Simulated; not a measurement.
CH6OSiZn can be A, `C[SiH2][O][ZnH]`, or B, `O[SiH2][CH2][ZnH]`.

Computed with an electronic-structure code on PBE0-D4/def2-TZVP structures; ΔE is electronic, products minus reactants. CCSD(T)/CBS is the MP2 limit (def2-TZVPP, def2-QZVPP) plus CCSD(T) − MP2 in def2-TZVPP, frozen cores. DFT in def2-TZVPP. B3LYP here is the variant with VWN-RPA as its local correlation; programs differ in this. Scalar relativity is left out up to krypton. One conformer a species, not always the lowest.

(1) Which isomer does CCSD(T)/CBS put lower? Give the gap. (Estimate.)

(2) Give E(B) − E(A) in kJ/mol with PBE-D4, B2PLYP, CCSD/def2-TZVPP, B3LYP, B3LYP-D4, CCSD(T)/def2-TZVPP, ωB97M-V. (An estimate is asked.)

Largest T1 diagnostic: 0.015.

## Answers

(1) Computed: A, by 70.1 kJ/mol.

(2) Computed: PBE-D4 60.3, B2PLYP 75.4, CCSD/def2-TZVPP 72.6, B3LYP 75.8, B3LYP-D4 72.2, CCSD(T)/def2-TZVPP 69.5, ωB97M-V 63.8. None reverses the order clearly.

In def2-TZVPP, CCSD(T) changes the Hartree–Fock value by −19.5 kJ/mol (the triples alone add −3.1 kJ/mol) and MP2 by −20.1 kJ/mol. The D4 term adds −3.5 kJ/mol with B3LYP and −1.7 kJ/mol with PBE0; it sums over pairs of atoms, weighted by their polarisabilities, and B3LYP, whose exchange is more repulsive, gets the larger term.

Wall times of runs on species here (10 atoms): PBE-D4/def2-TZVPP single point (2 runs), 3.5 s each on 2 to 4 threads; PBE0-D4/def2-TZVP vibrational analysis, 2.3 min on one NVIDIA H100 GPU, with 2 threads. They ran on AMD EPYC 7R13 or Arm Neoverse V1. The hosts and some GPUs were shared, and the program was a development build.
